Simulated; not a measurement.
Reactions of CH5BFNS, SMILES `BNC(F)S`.

Isolated molecules relaxed with PBE0-D4/def2-TZVP; ΔE leaves out vibrations. CBS: MP2 limit from def2 TZ/QZ plus the TZ coupled-cluster correction, frozen cores. This one scheme is used for every species. Each species was taken in one conformer, which may not be the lowest.

(1) Order these by ΔE at CCSD(T)/CBS, lowest first. (An estimate is asked.)
A. `BNC(F)S` + `OB[SiH2][AlH2]` → `BOB[SiH2][AlH2]` + `NC(F)S`
B. `BNC(F)S` + H₂S → `FC(S)S` + `BN`
C. `BNC(F)S` + ethylene → `C=CC(F)S` + `BN`
D. `BNC(F)S` + `CCCO` → `BOCCC` + `NC(F)S`
E. `BNC(F)S` + `F[SiH2]N[SiH3]` → `B[SiH2]N[SiH2]F` + `NC(F)S`

Largest T1 diagnostic: 0.017, for `BOB[SiH2][AlH2]`.

## Answers

(1) C (-8.3 kcal/mol), D (-3.2 kcal/mol), B (+1.5 kcal/mol), A (+6.1 kcal/mol), E (+40.4 kcal/mol).

Wall times of runs on species here: PBE0-D4/def2-TZVP vibrational analysis (10 runs), 2.9 s to 2.9 min each. They ran on 2 to 4 threads of various AMD EPYC and Arm Neoverse processors (where recorded), plus one NVIDIA H100 GPU for one of the runs. Some shared hosts and GPUs; development build.
